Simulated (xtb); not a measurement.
ClO, doublet, at a GFN2-xTB geometry, atoms displaced at random by about 0.06 Å a coordinate; GFN2-xTB (xtb).

A correct input:

The xtb input:
```
$ xtb mol.xyz --gfn 2 --chrg 0 --uhf 1 --opt --json

# file mol.xyz
2

Cl    -0.05069883     0.08791585    -0.42189054
O      0.01909514     0.08927351     1.00435399
```

It converges to -8.47443 Eh.

Edit:
```diff
-$ xtb mol.xyz --gfn 2 --chrg 0 --uhf 1 --opt --json
+$ xtb mol.xyz --gfn 2 --chrg 0 --uhf 1 --opt --gnf2 --json
```

### Question
Predict the outcome of the edited job.

### Answer
An option is misspelt. The program ignores the option; the run is otherwise unchanged.

Edit:
```diff
-$ xtb mol.xyz --gfn 2 --chrg 0 --uhf 1 --opt --json
+$ xtb mol.xyz --gfn 2 --chrg 0 --uhf 1 --opt --alpb hexanne --json
```

### Question
What happens when this is run?

### Answer
The solvent name is misspelt. The program stops before any SCF cycle: `-1- solv_model_loadInternalParam: solvent: 'hexanne' is not parametrized`.

Edit:
```diff
-$ xtb mol.xyz --gfn 2 --chrg 0 --uhf 1 --opt --json
+$ xtb mol.xyz --gfn 3 --chrg 0 --uhf 1 --opt --json
```

### Question
What happens when this is run?

### Answer
--gfn 3 names no method. The program accepts it and gives the same energy as the correct input, -8.47443 Eh, so here the slip does no harm.
